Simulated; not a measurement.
Consider the substitution at a C–Si bond: `B[SiH](C)Cl` + `O[SiH2]S[SiH2]Cl` → `CO[SiH2]S[SiH2]Cl` + `B[SiH2]Cl`.

Computed with an electronic-structure code on PBE0-D4/def2-TZVP structures; ΔE is electronic, products minus reactants. CCSD(T)/CBS is the MP2 limit (def2-TZVPP, def2-QZVPP) plus CCSD(T) − MP2 in def2-TZVPP, frozen cores. Functionals use def2-TZVPP. B3LYP here is the variant with VWN-RPA as its local correlation; programs differ in this. One conformer a species, not always the lowest.

```json
{"level": "B2PLYP", "ΔE (eV)": "1.07"}
{"level": "PBE0", "ΔE (eV)": "1.12"}
{"level": "B3LYP", "ΔE (eV)": "1.04"}
{"level": "HF/def2-TZVPP", "ΔE (eV)": "0.93"}
{"level": "CCSD/def2-TZVPP", "ΔE (eV)": "1.05"}
{"level": "MP2/def2-QZVPP", "ΔE (eV)": "1.17"}
{"level": "HF/CBS(def2)", "ΔE (eV)": "0.93"}
{"level": "CCSD/CBS(def2)", "ΔE (eV)": "1.09"}
```

(1) What does CCSD(T)/CBS give? (Estimate.)

Largest T1 diagnostic among the species: 0.011.

Results:

(1) Computed: +1.10 eV. The listed levels differ from it by -0.03, 0.02, -0.06, -0.17, -0.05, 0.07, -0.17, -0.01 eV.

In def2-TZVPP, CCSD(T) changes the Hartree–Fock value by +0.13 eV (the triples alone add +0.01 eV) and MP2 changes it by +0.21 eV.

CCSD(T)/CBS has its own doubt, a few kJ/mol and more with outer-core shells, so smaller differences from it don't rank the levels.

Wall times of runs on species here (7 to 13 atoms): PBE0-D4/def2-TZVPP single point (4 runs), 1.6 to 6.5 s each on 2 threads, plus one NVIDIA H100 GPU for one of the runs; PBE0-D4/def2-TZVP vibrational analysis (2 runs), 45 s to 2.7 min each on 2 threads. They ran on AMD EPYC 7R13 or Arm Neoverse V2. The hosts and some GPUs were shared, so the times are rough. The program was a development build.
